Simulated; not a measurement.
The input (input.yaml):

```yaml
crystal:
  periodic: [false, false, false]
  atoms:
    - { symbol: S, position_ang: [-2.1391, -0.4393, 0.133] }
    - { symbol: C, position_ang: [-0.5604, -0.372, 0.064] }
    - { symbol: B, position_ang: [0.6786, 0.3929, -0.096] }
    - { symbol: O, position_ang: [0.7734, -1.0534, 0.1175] }
    - { symbol: H, position_ang: [1.64744, -1.5166, 0.15757] }
basis:
  gaussian: { orbitals: def2-SVP }
hamiltonian:
  xc: pbe0
  dispersion: d4
relax:
  f_tol: 0.02
  max_steps: 50
output:
  orbitals: {}
```

Run as:

```bash
$ dft run input.yaml --threads 1 --pin off --max-ram 2048MiB --backend cpu --events-out ev --progress --plain --runs-dir out
```

Hardware: 1 thread of Intel(R) Xeon(R) 6975P-C (Granite Rapids), on a shared host.

**Question.** Roughly how long does this run take, and how much memory?

**Answer.** 28 s, with a peak of 0.17 GiB, for 21 ionic steps.
